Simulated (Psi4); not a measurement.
Here is a job for Psi4.
```
memory 2 GB

molecule {
-1 1
  C    -0.00450711   -0.16012117    1.14423294
  N     0.05359214    0.63577940   -0.00002007
  C    -0.02236646   -0.15868797   -1.14422288
  H     0.82977693   -0.94369191    1.23989698
  H     0.05529176    0.46516035    2.04681331
  H    -0.95658511   -0.79311257    1.25393224
  H     0.81031525   -0.94213013   -1.25387748
  H     0.02334443    0.46772410   -2.04684276
  H    -0.97604679   -0.79155078   -1.23984221
}

set basis 3-21g

energy('fno-ccsd(t)')
print_variables()
```

Q: What is the computed coupled-cluster correlation energy (without the perturbative part) (Psi4 with FNO-CCSD(T)/3-21G)?

A: -0.3348 Eh

Q: What is the computed total energy (FNO-CCSD(T)/3-21G)?

A: -133.137540 Ha

Q: What is the computed MP2 correlation energy (FNO-CCSD(T)/3-21G)?

A: -0.3024 Eh

Q: What is the computed nuclear repulsion energy (FNO-CCSD(T)/3-21G)?

A: 77.4960 Eh

Q: Predict the number of basis functions from FNO-CCSD(T)/3-21G.

A: 39

A gas-phase anion may not be bound at this level; its values then depend on the basis.
